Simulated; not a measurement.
All-electron atom: Lr63+ in [Kr] 4d4 (the NIST ground configuration).

All-electron calculation, Dirac Kohn-Sham, exchange-only PBE, spin-unpolarised, spherical densities, finite nucleus; open shells fill j = l - 1/2 first; Fermi nuclear charge, rms radius 5.95 fm (estimated from 0.836 A^(1/3) + 0.57 fm). Program: a radial shooting solver on a logarithmic mesh with Libxc functionals.

Energy parts (eV):
total: -937141.33
kinetic: 1260537.14
electron-nucleus: -2351168.33
Hartree: 165331.05
exchange: -11841.20

Orbitals (lengths in bohr, moments of r in powers of bohr; r(max) is where P^2 peaks; r(90%) holds 90 % of the orbital's charge):
| orbital | occ. | eigenvalue (eV) | r(90%) | <r> | <r^2> | r(max) | small-component weight |
|---|---|---|---|---|---|---|---|
| 1s1/2 | 2 | -157003.2 | 0.0215 | 0.01143 | 0.0001871 | 0.006496 | 1.67e-01 |
| 2s1/2 | 2 | -33678.89 | 0.0752 | 0.04702 | 0.002696 | 0.04045 | 4.03e-02 |
| 2p1/2 | 2 | -32786.60 | 0.0643 | 0.03731 | 0.001798 | 0.02771 | 4.07e-02 |
| 2p3/2 | 4 | -25949.42 | 0.0800 | 0.04913 | 0.002945 | 0.03818 | 3.25e-02 |
| 3s1/2 | 2 | -11441.76 | 0.181 | 0.1221 | 0.01722 | 0.1146 | 1.44e-02 |
| 3p1/2 | 2 | -11033.45 | 0.173 | 0.1136 | 0.01521 | 0.1050 | 1.43e-02 |
| 3p3/2 | 4 | -9367.847 | 0.200 | 0.1337 | 0.02080 | 0.1250 | 1.20e-02 |
| 3d3/2 | 4 | -8746.631 | 0.177 | 0.1144 | 0.01531 | 0.09512 | 1.18e-02 |
| 3d5/2 | 6 | -8431.225 | 0.184 | 0.1201 | 0.01674 | 0.1002 | 1.13e-02 |
| 4s1/2 | 2 | -5343.378 | 0.351 | 0.2468 | 0.06885 | 0.2441 | 6.37e-03 |
| 4p1/2 | 2 | -5156.948 | 0.347 | 0.2413 | 0.06641 | 0.2379 | 6.30e-03 |
| 4p3/2 | 4 | -4598.166 | 0.387 | 0.2711 | 0.08344 | 0.2696 | 5.52e-03 |
| 4d3/2 | 4 | -4319.748 | 0.376 | 0.2577 | 0.07627 | 0.2526 | 5.33e-03 |
| 4d5/2 | 0 | -4212.458 | 0.386 | 0.2654 | 0.08071 | 0.2606 | 5.15e-03 |
| 5s1/2 | 0 | -3074.061 | 0.588 | 0.4228 | 0.2003 | 0.4369 | 3.46e-03 |
| 5p1/2 | 0 | -2982.769 | 0.589 | 0.4209 | 0.1995 | 0.4352 | 3.41e-03 |
| 5p3/2 | 0 | -2736.407 | 0.640 | 0.4595 | 0.2374 | 0.4787 | 3.10e-03 |

The highest occupied level is 4d3/2 at -4319.7 eV. The electron density at the nucleus is 1.573e+07 e/bohr^3. Summed over all electrons, <r^2> = 1.240 bohr^2, which gives a Langevin (diamagnetic) susceptibility term of -0.982 x 10^-6 cm^3/mol.

Cost: the run behind this took 0.09 s of wall time on one thread (processor not recorded).
